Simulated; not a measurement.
Problem. Successive ionisation energies (eV) of one element, from differences of total energies of ions in their ground configurations, starting at charge 44: 2224.4, 2304.0, 2384.6, 2466.3, 2548.9, 2632.6, 2717.3, 2802.9, 2889.5, 2977.1, 3440.0, 3521.7, 3603.9, 3686.8, 3770.1, 3854.0, 3938.5, 4023.5, 4108.9, 4194.9, 4759.1, 4845.4. Method: Dirac Kohn-Sham, PBE, spin-unpolarised, spherical densities, point nucleus; open shells are shared between the two j in proportion to 2j + 1; computed with a radial shooting solver on a logarithmic mesh with Libxc functionals. Which element is it?

Solution. Fermium (Z = 100). The first species listed is Fm44+ in [Kr] 4d10 4f10, the last Fm65+ in [Ar] 3d10 4s2 4p5.

Run times: 23 timed runs behind this needed 0.1 to 0.15 s of wall time each (median 0.12 s), on one thread (processor not recorded).
